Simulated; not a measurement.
Species: the californium ion Cf19+. Configuration: [Xe] 4f14 5d10 6s1. Calculated with a radial shooting solver on a logarithmic mesh with Libxc functionals: Dirac Kohn-Sham, LB94 model potential, spin-unpolarised, spherical densities, finite nucleus; Fermi nuclear charge, rms radius 5.84 fm (estimated from 0.836 A^(1/3) + 0.57 fm).

Radial electron density D(r) = 4 pi r^2 rho(r):

r (bohr)  D(r) (e/bohr)
0.000784          24.08
0.001037          34.11
0.001373          47.45
0.001831          65.06
0.002422          85.82
0.003205          109.0
0.00424           131.8
0.005656          150.3
0.007483          158.3
0.009901          154.1
0.0131            142.7
0.01733           137.8
0.02312           153.4
0.03059           181.7
0.04047           192.3
0.05355           170.9
0.07142           158.4
0.0945            183.3
0.125             179.0
0.1654            129.4
0.2207            129.0
0.292             134.7
0.3863            80.82
0.5111            48.20
0.6817            38.84
0.902             18.47
1.193             4.310
1.579            0.4659
2.106           0.01433

D(r) has 4 maxima, at r = 0.00779, 0.0383, 0.107, 0.263 bohr, and minima at 0.0165, 0.0675, 0.190 bohr, inside which lie 2.12, 10.85, 30.24 electrons.

The run behind this needed 0.22 s of wall time on one thread (processor not recorded).
